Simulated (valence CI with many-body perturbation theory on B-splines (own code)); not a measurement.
**E1 transitions of Lr XCVII**

Method: relativistic CI+MBPT: five valence electrons over a frozen Dirac-Fock core [He], radial functions for each j: 9 s, 9 p, 8 d, 6 f, 3 g, 1 h, with the one-electron correlation potential Σ1, the two-electron term Σ2, the three-electron term Σ3, Breit, model QED; selected CI, second order for the rest (own B-spline code, finite nucleus).

The last digits are not significant, and no measured levels were compared; by estimate large intervals hold to a few tenths of a per cent, small ones and those within an open d or f shell to about a per cent. Among the levels kept, up to 1500 cm⁻¹ of a level comes from second order outside the variational space, and about a tenth of that is noise between levels of different J, which matters for small intervals.

Lines 51 to 100 of 263 in falling wavelength, among levels below 26930 eV, chosen from the strongest by gf and those to the six lowest levels. Wavelengths and rates use the calculated energies. Electric multipoles are in the length gauge, E1 and E2 with the static RPA response of the core. Weak lines are less certain than strong ones. Lines between different terms over intervals too small for the method are left out, as are lines whose strength nearly cancels. The highest levels of a list are the least certain.

Levels are named by their leading jj configuration (3d3/2^4 stands for four electrons in 3d with j = 3/2), which in mixed levels can hold well under half, so a name can repeat and another be missing. Letters in brackets count levels of one name in rising energy.

| λ vac (Å) | Upper | Lower | A (s⁻¹) | S (a.u.) with core polarisation | S without |
| --- | --- | --- | --- | --- | --- |
| 5.517 | (2s^2 2p1/2 2p3/2 3p3/2) J=3/2 [a] | (2s^2 2p1/2 2p3/2 3s) J=5/2 | 6.44e+12 | 2.14e-03 | 2.14e-03 |
| 5.513 | (2s 2p1/2^2 2p3/2 3p3/2) J=5/2 [a] | (2s 2p1/2^2 2p3/2 3s) J=3/2 [a] | 2.10e+13 | 1.04e-02 | 1.04e-02 |
| 5.513 | (2s^2 2p1/2 2p3/2 3p3/2) J=7/2 | (2s^2 2p1/2 2p3/2 3s) J=5/2 | 5.19e+13 | 3.43e-02 | 3.43e-02 |
| 5.510 | (2s^2 2p1/2 2p3/2 3d3/2) J=1/2 [a] | (2s^2 2p1/2 2p3/2 3p1/2) J=1/2 | 3.29e+13 | 5.44e-03 | 5.44e-03 |
| 5.510 | (2s 2p1/2^2 2p3/2 3p3/2) J=7/2 | (2s 2p1/2^2 2p3/2 3s) J=5/2 | 4.97e+13 | 3.28e-02 | 3.28e-02 |
| 5.503 | (2s^2 2p1/2 2p3/2 3p3/2) J=5/2 [a] | (2s^2 2p1/2 2p3/2 3s) J=3/2 [a] | 5.08e+13 | 2.51e-02 | 2.51e-02 |
| 5.495 | (2s^2 2p1/2 2p3/2 3d3/2) J=5/2 [b] | (2s^2 2p1/2 2p3/2 3p1/2) J=5/2 | 1.09e+13 | 5.34e-03 | 5.34e-03 |
| 5.492 | (2s^2 2p1/2 2p3/2 3p3/2) J=1/2 [a] | (2s^2 2p1/2 2p3/2 3s) J=3/2 [a] | 7.42e+12 | 1.21e-03 | 1.21e-03 |
| 5.484 | (2s 2p1/2^2 2p3/2 3p3/2) J=1/2 [a] | (2s 2p1/2^2 2p3/2 3s) J=3/2 [a] | 4.24e+13 | 6.91e-03 | 6.91e-03 |
| 5.483 | (2s^2 2p1/2 2p3/2 3p3/2) J=3/2 [a] | (2s^2 2p1/2 2p3/2 3s) J=3/2 [a] | 4.38e+12 | 1.42e-03 | 1.42e-03 |
| 5.482 | (2s^2 2p1/2 2p3/2 3d3/2) J=3/2 [b] | (2s^2 2p1/2 2p3/2 3p1/2) J=5/2 | 7.81e+12 | 2.54e-03 | 2.54e-03 |
| 5.476 | (2s^2 2p1/2 2p3/2 3d3/2) J=5/2 [b] | (2s^2 2p1/2 2p3/2 3p1/2) J=3/2 [a] | 3.36e+12 | 1.63e-03 | 1.63e-03 |
| 5.474 | (2s 2p1/2^2 2p3/2 3p3/2) J=3/2 [b] | (2s 2p1/2^2 2p3/2 3s) J=3/2 [b] | 2.33e+13 | 7.55e-03 | 7.55e-03 |
| 5.463 | (2s^2 2p1/2 2p3/2 3d3/2) J=3/2 [b] | (2s^2 2p1/2 2p3/2 3p1/2) J=3/2 [a] | 7.22e+12 | 2.33e-03 | 2.33e-03 |
| 5.463 | (2s^2 2p1/2^2 3p3/2) J=3/2 | (2s^2 2p1/2^2 3s) J=1/2 | 5.39e+13 | 1.73e-02 | 1.73e-02 |
| 5.457 | (2s 2p1/2^2 2p3/2 3p3/2) J=3/2 [a] | (2s 2p1/2^2 2p3/2 3s) J=5/2 | 1.05e+13 | 3.38e-03 | 3.38e-03 |
| 5.443 | (2s^2 2p1/2 2p3/2 3p3/2) J=3/2 [b] | (2s^2 2p1/2 2p3/2 3s) J=3/2 [b] | 1.18e+13 | 3.74e-03 | 3.74e-03 |
| 5.429 | (2s^2 2p1/2 2p3/2 3p3/2) J=5/2 [b] | (2s^2 2p1/2 2p3/2 3s) J=3/2 [b] | 2.69e+13 | 1.27e-02 | 1.27e-02 |
| 5.425 | (2s 2p1/2^2 2p3/2 3p3/2) J=3/2 [b] | (2s 2p1/2^2 2p3/2 3s) J=1/2 | 2.96e+13 | 9.32e-03 | 9.32e-03 |
| 5.421 | (2s^2 2p1/2 2p3/2 3d3/2) J=1/2 [b] | (2s^2 2p1/2 2p3/2 3p1/2) J=3/2 [a] | 1.22e+13 | 1.92e-03 | 1.93e-03 |
| 5.416 | (2s^2 2p1/2 2p3/2 3p3/2) J=3/2 [b] | (2s^2 2p1/2 2p3/2 3s) J=1/2 | 1.90e+13 | 5.97e-03 | 5.97e-03 |
| 5.412 | (2s^2 2p1/2 2p3/2 3p3/2) J=3/2 [b] | (2s^2 2p1/2 2p3/2 3s) J=5/2 | 4.48e+12 | 1.40e-03 | 1.40e-03 |
| 5.403 | (2s 2p1/2^2 2p3/2 3p3/2) J=1/2 [b] | (2s 2p1/2^2 2p3/2 3s) J=1/2 | 4.15e+13 | 6.46e-03 | 6.46e-03 |
| 5.397 | (2s^2 2p1/2 2p3/2 3p3/2) J=5/2 [b] | (2s^2 2p1/2 2p3/2 3s) J=5/2 | 2.75e+13 | 1.28e-02 | 1.28e-02 |
| 5.392 | (2s 2p1/2^2 2p3/2 3p3/2) J=5/2 [a] | (2s 2p1/2^2 2p3/2 3s) J=5/2 | 2.88e+13 | 1.34e-02 | 1.34e-02 |
| 5.379 | (2s^2 2p1/2 2p3/2 3p3/2) J=3/2 [b] | (2s^2 2p1/2 2p3/2 3s) J=3/2 [a] | 2.09e+13 | 6.43e-03 | 6.43e-03 |
| 5.351 | (2s^2 2p1/2 2p3/2 3d5/2) J=7/2 [a] | (2s 2p1/2^2 2p3/2 3s) J=5/2 | 2.63e+12 | 1.59e-03 | 1.59e-03 |
| 5.330 | (2s^2 2p1/2 2p3/2 3p3/2) J=1/2 [b] | (2s^2 2p1/2 2p3/2 3s) J=3/2 [b] | 4.31e+13 | 6.44e-03 | 6.45e-03 |
| 5.304 | (2s^2 2p1/2 2p3/2 3p3/2) J=1/2 [b] | (2s^2 2p1/2 2p3/2 3s) J=1/2 | 1.57e+13 | 2.32e-03 | 2.32e-03 |
| 5.246 | (2s 2p1/2^2 2p3/2 3p3/2) J=5/2 [b] | (2s 2p1/2^2 2p3/2 3s) J=3/2 [a] | 5.95e+12 | 2.55e-03 | 2.55e-03 |
| 5.162 | (2s 2p1/2^2 2p3/2 3p3/2) J=1/2 [b] | (2s 2p1/2^2 2p3/2 3s) J=3/2 [a] | 8.89e+12 | 1.21e-03 | 1.21e-03 |
| 2.193 | (2s^2 2p1/2^2 4p1/2) J=1/2 | (2s^2 2p1/2^2 3d3/2) J=3/2 | 1.31e+14 | 1.36e-03 | 1.36e-03 |
| 2.168 | (2s^2 2p1/2^2 4s) J=1/2 | (2s^2 2p1/2^2 3p3/2) J=3/2 | 3.27e+14 | 3.29e-03 | 3.29e-03 |
| 2.047 | (2s^2 2p1/2^2 4p3/2) J=3/2 | (2s^2 2p1/2^2 3d5/2) J=5/2 | 5.20e+13 | 8.82e-04 | 8.82e-04 |
| 1.960 | (2s^2 2p1/2^2 4f5/2) J=5/2 | (2s^2 2p1/2^2 3d5/2) J=5/2 | 7.80e+13 | 1.74e-03 | 1.74e-03 |
| 1.935 | (2s^2 2p3/2^3) J=3/2 | (2s 2p1/2^2 2p3/2^2) J=1/2 | 5.60e+11 | 8.00e-06 | 8.01e-06 |
| 1.934 | (2s^2 2p1/2^2 4f7/2) J=7/2 | (2s^2 2p1/2^2 3d5/2) J=5/2 | 1.19e+15 | 3.40e-02 | 3.40e-02 |
| 1.883 | (2s^2 2p3/2^3) J=3/2 | (2s 2p1/2^2 2p3/2^2) J=5/2 | 6.20e+11 | 8.17e-06 | 8.18e-06 |
| 1.851 | (2s^2 2p1/2^2 4d3/2) J=3/2 | (2s^2 2p1/2^2 3p3/2) J=3/2 | 1.12e+14 | 1.40e-03 | 1.40e-03 |
| 1.827 | (2s^2 2p1/2^2 4f5/2) J=5/2 | (2s^2 2p1/2^2 3d3/2) J=3/2 | 1.19e+15 | 2.14e-02 | 2.14e-02 |
| 1.798 | (2s^2 2p1/2^2 4d5/2) J=5/2 | (2s^2 2p1/2^2 3p3/2) J=3/2 | 6.04e+14 | 1.04e-02 | 1.04e-02 |
| 1.637 | (2s 2p1/2 2p3/2^3) J=3/2 [a] | (2s^2 2p1/2 2p3/2^2) J=1/2 | 2.32e+12 | 2.01e-05 | 2.01e-05 |
| 1.626 | (2s 2p1/2^2 2p3/2^2) J=5/2 | (2s^2 2p1/2^2 2p3/2) J=3/2 | 1.05e+14 | 1.34e-03 | 1.34e-03 |
| 1.617 | (2s 2p1/2 2p3/2^3) J=3/2 [a] | (2s^2 2p1/2 2p3/2^2) J=5/2 | 1.18e+13 | 9.83e-05 | 9.84e-05 |
| 1.613 | (2s 2p1/2 2p3/2^3) J=3/2 [a] | (2s^2 2p1/2 2p3/2^2) J=3/2 | 3.20e+14 | 2.65e-03 | 2.65e-03 |
| 1.608 | (2s 2p1/2 2p3/2^3) J=5/2 | (2s^2 2p1/2 2p3/2^2) J=5/2 | 3.10e+14 | 3.81e-03 | 3.82e-03 |
| 1.605 | (2s 2p1/2 2p3/2^3) J=5/2 | (2s^2 2p1/2 2p3/2^2) J=3/2 | 2.13e+13 | 2.60e-04 | 2.60e-04 |
| 1.602 | (2p1/2^2 2p3/2^3) J=3/2 | (2s 2p1/2^2 2p3/2^2) J=3/2 | 6.59e+14 | 5.35e-03 | 5.35e-03 |
| 1.602 | (2s 2p1/2 2p3/2^3) J=3/2 [b] | (2s^2 2p1/2 2p3/2^2) J=1/2 | 2.13e+14 | 1.73e-03 | 1.73e-03 |
| 1.602 | (2s 2p1/2 2p3/2^3) J=1/2 | (2s^2 2p1/2 2p3/2^2) J=1/2 | 2.22e+14 | 8.98e-04 | 8.99e-04 |

The run behind this took 3.7 min (wall time) on one thread of Intel Xeon Platinum 8259CL (Skylake/Cascade Lake). The host was shared, so the time is rough.
